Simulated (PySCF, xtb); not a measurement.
Al2(mu-OMe)2(Cl)4 (C2H6Al2Cl4O2), SMILES [Cl][Al]([Cl])[O]C.[Cl][Al]([Cl])[O]C (of the two monomers; the molecule is their bridged dimer), neutral, multiplicity 1.

GFN2-xTB run with xtb 6.7.1 at its own geometry gives an orbital gap of 6.53 eV and a dipole moment of 0.01 D.

Coordinates come from a r2SCAN-D4/def2-SVP optimisation. The isomer is the one that the SMILES or the coordinates give; other isomers of the formula were not compared. The values are those of a single conformer.

Task: What does ωB97X/def2-SVP in PySCF give? (An estimate is asked for; the answer gives what the named calculation found.)

Result: gap 13.14 eV (levels -11.27 and 1.88 eV), dipole 0.00 D.
